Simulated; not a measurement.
The numbers below are computed, except where a source is named.
U12+, 80 electrons, occupied as [Hg]. Code: a radial shooting solver on a logarithmic mesh with Libxc functionals. Model: scalar-relativistic Kohn-Sham, LDA (Slater exchange, Perdew-Wang correlation), spin-polarised, spherical densities, finite nucleus; Fermi nuclear charge, rms radius 5.8571 fm.

Unscreened Slater integrals over Kohn-Sham orbitals (hartree). They are taken over the spin-up orbitals.

integral,value
"F0(6s,6s)",0.68859
"F0(6s,5d)",0.79410
"G2(6s,5d)",0.14388
"F0(6s,5p)",0.81736
"G1(6s,5p)",0.081605
"F0(6s,5s)",0.83375
"G0(6s,5s)",0.050350
"F0(5d,5d)",1.0534
"F2(5d,5d)",0.56152
"F4(5d,5d)",0.38438
"F0(5d,5p)",1.1216
"F2(5d,5p)",0.58996
"G1(5d,5p)",0.73724
"G3(5d,5p)",0.46652
"F0(5d,5s)",1.1685
"G2(5d,5s)",0.51958
"F0(5p,5p)",1.2098
"F2(5p,5p)",0.65355
"F0(5p,5s)",1.2735
"G1(5p,5s)",0.84509
"F0(5s,5s)",1.3534

Cost: the calculation behind this took 0.42 s of wall time on one thread (processor not recorded).
